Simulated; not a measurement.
(1) Predict a relaxed structure of the cluster GeC5 (the lowest singlet isomer of a short search), charge 0, singlet, at PBE-D4/def2-SVP.

Results:

(1) 
```csv
atom,x (Å),y (Å),z (Å)
Ge1,-2.916,2.092,0.890
C2,1.613,-1.147,-0.490
C3,0.585,-0.409,-0.169
C4,2.630,-1.905,-0.825
C5,-0.444,0.321,0.143
C6,-1.469,1.049,0.452
```
Point group C∞v (tolerance 0.1 Å). This is one stationary point.

The restricted singlet is unstable towards broken spin symmetry in Hartree–Fock (as tested in another run); at PBE-D4/def2-SVP this wasn't settled. An occupied level of the charge 0 singlet lies above an empty one (by up to 0.25 eV), so this SCF solution is probably not the lowest. At PBE0-D4/def2-TZVP a triplet of charge 0 lies 0.58 eV below the restricted singlet at the same geometry. The structure comes from a short search, and lower isomers may exist.

Run time: the PBE-D4/def2-SVP relaxation behind this (6 atoms in its input) took 11 s (wall time) on 4 threads of Arm Neoverse V1. The host was shared, and the program was a development build.
